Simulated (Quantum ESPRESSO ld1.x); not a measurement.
Results of a calculation; reference values are marked as such.
All-electron atom: Pa28+ in [Kr] 4d10 4f14 5s2 5p1. Code: ld1.x of Quantum ESPRESSO 7.5. Model: scalar-relativistic Kohn-Sham, LDA (Slater exchange, VWN5 correlation), spin-polarised, spherical densities, point nucleus; open shells are filled with parallel spins first.

Unscreened Slater integrals over Kohn-Sham orbitals (cm^-1). They are taken over the spin-up orbitals.

integral    value
F0(5p,5p)  288520
F2(5p,5p)  155520
F0(5p,5s)  299370
G1(5p,5s)  200230
F0(5p,4f)  351160
F2(5p,4f)  117530
G2(5p,4f)   36607
G4(5p,4f)   34288
F0(5p,4d)  349900
F2(5p,4d)  119940
G1(5p,4d)   34148
G3(5p,4d)   34932
F0(5s,5s)  312320
F0(5s,4f)  373730
G3(5s,4f)   44421
F0(5s,4d)  372280
G2(5s,4d)   44653
F0(4f,4f)  569350
F2(4f,4f)  295790
F4(4f,4f)  191510
F6(4f,4f)  139610
F0(4f,4d)  555670
F2(4f,4d)  277170
F4(4f,4d)  179880
G1(4f,4d)  301530
G3(4f,4d)  201570
G5(4f,4d)  146150
F0(4d,4d)  550560
F2(4d,4d)  280950
F4(4d,4d)  189900

Derived for the open shells (J is the average intra-shell exchange parameter used in DFT+U). 5p: J = F2/5 = 31100 cm^-1.

The run behind this took 0.81 s of wall time on one thread (processor not recorded).
